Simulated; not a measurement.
Cu(amdMe)(C2H4) (C6H13CuN2). The state is a triplet with charge 0. Geometry PBE-D4/def2-SVP, that of the neutral singlet; atoms count from 1.

```xyz
22

Cu   -0.603   -0.605    1.025
N    -0.660    0.922   -0.275
C    -1.405    2.065   -0.725
C     0.490    0.507   -0.818
C     1.187    1.171   -1.979
N     0.978   -0.580   -0.204
C     2.192   -1.232   -0.604
H    -0.833    3.024   -0.670
H    -2.299    2.196   -0.084
H    -1.779    1.973   -1.775
H     2.173    1.570   -1.661
H     0.596    2.003   -2.403
H     1.387    0.434   -2.784
H     2.425   -2.052    0.104
H     3.082   -0.555   -0.615
H     2.138   -1.697   -1.622
C    -0.944   -1.949    2.456
C    -1.980   -0.998    2.412
H    -1.064   -2.941    1.986
H    -0.139   -1.876    3.207
H    -2.009   -0.158    3.127
H    -2.935   -1.222    1.905
```

At PBE0-D4/def2-TZVP a singlet of charge 0 lies 3.45 eV below the triplet at the same geometry.

Estimate the Mulliken populations from the PBE0/def2-TZVP orbitals of the program.


```csv
atom,charge (e),spin (α − β),d electrons
Cu1,0.12,0.68,9.38
N2,-0.16,0.17,–
C3,-0.38,0.01,–
C4,0.35,-0.02,–
C5,-0.41,0.00,–
N6,-0.17,0.17,–
C7,-0.35,0.01,–
H8,0.14,0.02,–
H9,0.15,0.01,–
H10,0.13,0.00,–
H11,0.15,0.00,–
H12,0.15,0.00,–
H13,0.15,0.00,–
H14,0.15,0.01,–
H15,0.13,0.02,–
H16,0.12,0.00,–
C17,-0.38,0.50,–
C18,-0.38,0.49,–
H19,0.12,-0.02,–
H20,0.12,-0.01,–
H21,0.12,-0.01,–
H22,0.12,-0.02,–
```
Mulliken values depend strongly on the basis.

Where does the spin sit?

Summed by element: Cu 0.68, N 0.35, C 0.98, H -0.01, of 2 unpaired in all. Largest on single atoms: Cu1 0.68, C17 0.50, C18 0.49.

And the Mayer bond orders between heavy atoms (over 0.3)?

Cu1–N2 0.69 (2.01 Å); Cu1–N6 0.69 (2.00 Å); Cu1–C17 0.50 (1.99 Å); Cu1–C18 0.50 (1.99 Å); N2–C3 0.96 (1.44 Å); N2–C4 1.36 (1.34 Å); C4–C5 0.97 (1.51 Å); C4–N6 1.35 (1.34 Å); N6–C7 0.97 (1.43 Å); C17–C18 1.16 (1.41 Å).
